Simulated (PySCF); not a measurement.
# Atomic charges against the basis set

Species: allyl acetate, C5H8O2.
Z-matrix (Å and degrees, PBE0-D3(BJ)/def2-SVP geometry), rows numbered from 1:
```
C 
C   1  1.3324
C   2  1.4950  1  123.94
O   3  1.4299  2  111.09  1   116.58
C   4  1.3432  3  116.35  2   -86.94
C   5  1.5011  4  111.56  3   176.59
O   5  1.2022  4  123.69  3    -3.69
H   1  1.0944  2  121.37  3    -0.85
H   1  1.0932  2  121.46  3   179.66
H   2  1.0967  1  120.14  3   179.23
H   3  1.0995  2  110.92  1    -5.53
H   3  1.1000  2  110.89  1  -127.35
H   6  1.0991  5  108.93  4   124.94
H   6  1.0959  5  111.96  4     2.85
H   6  1.0996  5  108.68  4  -118.65
```

PBE0 throughout (PySCF), one geometry, spherical d and f functions. Geometry: PBE0-D3(BJ)/def2-SVP, one conformer, isolated molecule. The first 7 of 12 kinds of atom are listed.

Mulliken charges (e):

| basis | functions | C1 | C2 | C3 | O4 | C5 | C6 | O7 |
| --- | --- | --- | --- | --- | --- | --- | --- | --- |
| STO-3G | 43 | -0.161 | -0.086 | -0.056 | -0.190 | +0.241 | -0.260 | -0.243 |
| pcSseg-0 | 79 | -0.383 | -0.277 | -0.183 | -0.629 | +0.621 | -0.669 | -0.495 |
| 6-31G | 79 | -0.333 | -0.096 | -0.173 | -0.498 | +0.526 | -0.554 | -0.416 |
| 6-31G* | 114 | -0.370 | -0.110 | -0.154 | -0.463 | +0.612 | -0.630 | -0.448 |
| cc-pVDZ | 138 | -0.003 | -0.156 | +0.151 | -0.278 | +0.161 | -0.058 | -0.264 |
| def2-SVP | 138 | -0.052 | -0.163 | +0.218 | -0.338 | +0.163 | -0.054 | -0.260 |
| pcSseg-1 | 159 | -0.139 | -0.280 | +0.086 | -0.470 | +0.397 | -0.262 | -0.414 |
| aug-cc-pVDZ | 233 | +0.392 | +1.004 | +0.927 | -0.511 | +0.475 | +0.362 | -0.603 |
| 6-311+G(2d,p) | 237 | -0.355 | +0.191 | -0.286 | -0.254 | +0.523 | -0.558 | -0.447 |
| def2-TZVP | 265 | -0.237 | -0.187 | -0.017 | -0.238 | +0.320 | -0.365 | -0.344 |
| cc-pVTZ | 322 | -0.245 | -0.142 | +0.014 | -0.217 | +0.279 | -0.288 | -0.318 |
| IGLO-III | 325 | -0.210 | -0.092 | -0.072 | -0.272 | +0.501 | -0.384 | -0.468 |

IAO charges (e):

| basis | functions | C1 | C2 | C3 | O4 | C5 | C6 | O7 |
| --- | --- | --- | --- | --- | --- | --- | --- | --- |
| STO-3G | 43 | -0.252 | -0.155 | -0.135 | -0.183 | +0.267 | -0.442 | -0.253 |
| pcSseg-0 | 79 | -0.278 | -0.158 | -0.094 | -0.323 | +0.472 | -0.482 | -0.435 |
| 6-31G | 79 | -0.292 | -0.153 | -0.103 | -0.326 | +0.474 | -0.484 | -0.441 |
| 6-31G* | 114 | -0.282 | -0.150 | -0.069 | -0.345 | +0.528 | -0.473 | -0.464 |
| cc-pVDZ | 138 | -0.287 | -0.150 | -0.070 | -0.343 | +0.525 | -0.473 | -0.458 |
| def2-SVP | 138 | -0.277 | -0.147 | -0.065 | -0.342 | +0.522 | -0.463 | -0.459 |
| pcSseg-1 | 159 | -0.285 | -0.153 | -0.070 | -0.348 | +0.529 | -0.469 | -0.471 |
| aug-cc-pVDZ | 233 | -0.297 | -0.155 | -0.074 | -0.351 | +0.538 | -0.480 | -0.479 |
| 6-311+G(2d,p) | 237 | -0.296 | -0.155 | -0.075 | -0.353 | +0.539 | -0.483 | -0.480 |
| def2-TZVP | 265 | -0.296 | -0.154 | -0.073 | -0.354 | +0.543 | -0.484 | -0.479 |
| cc-pVTZ | 322 | -0.296 | -0.154 | -0.073 | -0.352 | +0.541 | -0.486 | -0.477 |
| IGLO-III | 325 | -0.297 | -0.155 | -0.075 | -0.353 | +0.541 | -0.484 | -0.480 |

Hirshfeld charges (e):

```
        basis  functions      C1      C2      C3      O4      C5      C6      O7
       STO-3G         43  -0.051  -0.035  +0.069  -0.113  +0.161  -0.046  -0.207
     pcSseg-0         79  -0.078  -0.046  +0.012  -0.108  +0.211  -0.108  -0.262
        6-31G         79  -0.084  -0.050  +0.018  -0.128  +0.210  -0.101  -0.274
       6-31G*        114  -0.084  -0.050  +0.018  -0.116  +0.207  -0.099  -0.275
      cc-pVDZ        138  -0.085  -0.050  +0.005  -0.094  +0.206  -0.116  -0.257
     def2-SVP        138  -0.085  -0.050  +0.004  -0.099  +0.215  -0.120  -0.264
     pcSseg-1        159  -0.085  -0.052  +0.003  -0.104  +0.215  -0.120  -0.264
  aug-cc-pVDZ        233  -0.089  -0.056  -0.005  -0.108  +0.209  -0.127  -0.259
6-311+G(2d,p)        237  -0.086  -0.056   0.000  -0.111  +0.205  -0.118  -0.263
    def2-TZVP        265  -0.088  -0.054  -0.002  -0.106  +0.209  -0.123  -0.263
      cc-pVTZ        322  -0.089  -0.053  -0.002  -0.102  +0.210  -0.124  -0.261
     IGLO-III        325  -0.089  -0.054  -0.005  -0.107  +0.209  -0.127  -0.260
```

ESP-fitted charges (e):

```
        basis  functions      C1      C2      C3      O4      C5      C6      O7
       STO-3G         43  -0.288  -0.035  -0.074  -0.291  +0.706  -0.684  -0.394
     pcSseg-0         79  -0.470  -0.096  +0.003  -0.486  +1.013  -0.851  -0.597
        6-31G         79  -0.426  -0.134  +0.075  -0.499  +0.967  -0.740  -0.592
       6-31G*        114  -0.458  -0.077  -0.010  -0.365  +0.810  -0.710  -0.519
      cc-pVDZ        138  -0.436  -0.082  +0.001  -0.346  +0.770  -0.640  -0.502
     def2-SVP        138  -0.426  -0.096  +0.035  -0.381  +0.824  -0.660  -0.528
     pcSseg-1        159  -0.468  -0.103  +0.030  -0.405  +0.868  -0.700  -0.555
  aug-cc-pVDZ        233  -0.486  -0.083  -0.019  -0.369  +0.870  -0.765  -0.550
6-311+G(2d,p)        237  -0.509  -0.074  -0.047  -0.359  +0.853  -0.771  -0.545
    def2-TZVP        265  -0.499  -0.073  -0.039  -0.354  +0.848  -0.759  -0.542
      cc-pVTZ        322  -0.480  -0.073  -0.031  -0.348  +0.823  -0.730  -0.529
     IGLO-III        325  -0.490  -0.080  -0.027  -0.358  +0.846  -0.755  -0.543
```

Question: Which scheme is steadiest as the basis changes?

Answer: Largest range over the bases for any column: Hirshfeld 0.08 e, IAO 0.28 e, ESP-fitted 0.31 e, Mulliken 1.28 e. Hirshfeld charges move least and Mulliken charges most, counted in e. Without the minimal STO-3G basis the ranges are Hirshfeld 0.03, IAO 0.07, ESP-fitted 0.24, Mulliken 1.28 e.

Question: How much do the charges still move between the two largest bases, cc-pVTZ and IGLO-III?

Answer: At most, over all atoms: Mulliken 0.223 e, IAO 0.004 e, Hirshfeld 0.005 e, ESP-fitted 0.025 e.

Question: What do the same runs give for the total energy, the frontier levels and the dipole moment?

Answer: 
```
        basis  energy (Eh)  HOMO (eV)  LUMO (eV)  μ (D)
       STO-3G    -340.9555      -4.27       3.08   1.06
     pcSseg-0    -344.5772      -7.78       0.03   1.46
        6-31G    -345.2706      -7.54       0.27   1.52
       6-31G*    -345.3767      -7.41       0.35   1.57
      cc-pVDZ    -345.4057      -7.49       0.15   1.55
     def2-SVP    -345.1315      -7.62       0.07   1.55
     pcSseg-1    -345.3493      -7.73      -0.08   1.61
  aug-cc-pVDZ    -345.4294      -7.71      -0.27   1.70
6-311+G(2d,p)    -345.4883      -7.74      -0.25   1.70
    def2-TZVP    -345.5176      -7.70      -0.13   1.69
      cc-pVTZ    -345.5069      -7.67      -0.06   1.66
     IGLO-III    -345.5247      -7.73      -0.21   1.69
```

The dipole is fixed by the density alone, so its range of 0.64 D shows that the density itself changes with the basis, not only its division among atoms.

Timing: 12 timed runs behind this (inputs of 15 atoms) took 4 to 54 s of wall time each (median 16 s), on one thread (processor not recorded). Of these: PBE0/STO-3G NMR shielding, 4 s; PBE0/6-31G NMR shielding, 7.8 s; PBE0/def2-SVP NMR shielding, 13 s; PBE0/6-311+G(2d,p) NMR shielding, 31 s; PBE0/def2-TZVP NMR shielding, 40 s; PBE0/cc-pVTZ NMR shielding, 54 s. This isn't a like-for-like benchmark.
